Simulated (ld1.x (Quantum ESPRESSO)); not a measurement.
Results of a calculation; reference values are marked as such.
## Hardness and transferability of assorted potentials

Generated with ld1.x 7.5 (TM, RRKJ, ultrasoft, PAW), atompaw 4.2 or ONCVPSP 4.0.1. The cutoff is in Ry: for ld1.x and atompaw files where the sum of valence levels is converged to 10 mRy in a Bessel basis, for ONCV files where the hardest occupied wave has 1 mHa per electron of residual kinetic energy. The error is the largest all-electron minus pseudo excitation energy over each file’s own four to seven test configurations (ionisations up to +4, promotions, holes and added fractions of an electron), all of which were solved. The labels leave out finer settings (local radius, basis sizes, second energies), which also bear on the numbers. Spin-polarised tests are not counted. The rows are a selection from randomly drawn settings: files with unsolved tests, undetermined cutoffs or missed reference levels are left out.

```tsv
element	potential	cutoff (Ry)	largest error (meV)	bound ghosts
C	TM, PBEsol, scalar-relativistic, rc 0.80/1.45/1.60 (spd), local s, core correction no, reference 2s1 2p3	90	+218	none
K	TM, LDA (PZ), scalar-relativistic, rc 3.75/4.20/3.40/4.55 (spdf), local smoothed, core correction yes, reference 4s1 4p0	6	-7.7	none
K	TM, PBE, fully relativistic, rc 1.35/2.25/4.20 (spd), local s, core correction no, reference 3s2 3p6 3d0 4s0 4p0	60	+81	none
Cu	TM semilocal, LDA (PZ), scalar-relativistic, rc 1.05/0.80/1.00 (spd), local d, core correction no, reference 3s2 3p6 3d8 4s0 4p0	230	+803	none
Sr	PAW, PW91, scalar-relativistic, rc 2.10/2.60/3.55 (spd), local smoothed, core correction yes, reference 4s2 4p6 4d0 5s1.75 5p0	15	-1.1	none
Cf	PAW, PBE, scalar-relativistic, rc 1.80/2.35/2.80/1.05 (spdf), local smoothed, core correction yes, reference 5f10 6s2 6p6 6d0 7s0 7p0	180	+75	none
```

Task: Fill in the row for Au: TM semilocal, PBEsol, non-relativistic, rc 2.40/3.95/1.60 (spd), local s, core correction yes, reference 5d10 6s1 6p0.

Result: cutoff 45 Ry, largest error -690 meV, bound ghosts: none.

Timing: 7 timed runs behind this took 0.73 to 2.8 s of wall time each (median 1.3 s), on one thread (processor not recorded).
